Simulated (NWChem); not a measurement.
```
                          SMILES     formula       geometry optimised at
-  -----------------------------  ----------  --------------------------
A                 [SiH2](Cl)CC#N   C2H4ClNSi               PBE0/def2-SVP
B                              B         BH3         PBE-D3(BJ)/def2-SVP
C                  [SiH3]/C=C\Cl    C2H5ClSi               PBE0/def2-SVP
D  [CH3][Al]([O][SiH3])[O][SiH3]  CH9AlO2Si2  B3LYP/6-31G* (spherical d)
```

**Question.** Rank by dipole moment, lowest first, as NWChem gives it at MPW1K/def2-SVP. Flexible species stand in one conformer each, which need not be the lowest.

**Answer.** B (0.00 D), D (0.93 D), C (1.43 D), A (4.31 D)
